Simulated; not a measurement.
Reactions of AlCl2H3OSi (`[OH][Al]([Cl])[SiH2]Cl`).

Isolated molecules relaxed with PBE0-D4/def2-TZVP; ΔE leaves out vibrations. CBS: MP2 limit from def2 TZ/QZ plus the TZ coupled-cluster correction, frozen cores. This one scheme is used for every species, atoms too. Functionals use def2-TZVPP. No spin–orbit coupling; open shells (•) take unrestricted orbitals. Spin–orbit coupling would lower the free atoms: a little for Al, Cl, O, Si. Bonds to Br are less sure, by a few kJ/mol each and by 10 to 20 or more in all where they break to atoms, as the def2 sets lack core-valence functions. Scalar relativity is left out up to krypton. One conformer a species, not always the lowest.

| reaction | PBE-D4 (eV) |
| --- | --- |
| `[OH][Al]([Cl])[SiH2]Cl` + H₂ → `[OH][Al]([SiH3])[Cl]` + HCl | 0.68 |
| `[OH][Al]([Cl])[SiH2]Cl` + HBr → `[OH][Al]([Cl])[Br]` + `[SiH3]Cl` | -1.34 |
| `[OH][Al]([Cl])[SiH2]Cl` + H₂S → `[OH][Al]([SH])[Cl]` + `[SiH3]Cl` | -0.95 |
| `[OH][Al]([Cl])[SiH2]Cl` → Al• + 2 Cl• + 3 H• + O• + Si• | 27.21 |
| `[OH][Al]([Cl])[SiH2]Cl` → `[OH][AlH][Cl]` + `[SiH]Cl` | 2.12 |
| `[OH][Al]([Cl])[SiH2]Cl` + CH₃OH → `C[O][Al]([OH])[Cl]` + `[SiH3]Cl` | -1.05 |
| `[OH][Al]([Cl])[SiH2]Cl` + H₂O → `[OH][Al]([OH])[Cl]` + `[SiH3]Cl` | -1.08 |
| `[OH][Al]([Cl])[SiH2]Cl` + NH₃ → `[NH2][Al]([OH])[SiH2]Cl` + HCl | 0.78 |

(1) Give the CCSD(T)/CBS values in the same order. (An estimate is asked.)

Largest T1 diagnostic: 0.018, for Al•.

## Answers

(1) The calculation gave: 0.69, -1.57, -1.10, 27.29, 2.05, -1.28, -1.29, 0.77 eV.

Wall times of runs on species here (2 to 10 atoms): PBE0-D4/def2-TZVPP single point (17 runs), 0.05 to 6 s each; PBE-D4/def2-TZVPP single point (17 runs), 0.1 to 4.4 s each; PBE0-D4/def2-TZVP relaxation (17 runs), 0.15 to 95 s each; PBE0-D4/def2-TZVP vibrational analysis (16 runs), 0.15 s to 2.7 min each. They ran on 2 to 4 threads of various AMD EPYC, Arm Neoverse and Intel Xeon processors (where recorded). Some hosts were shared with other jobs. The program was a development build.
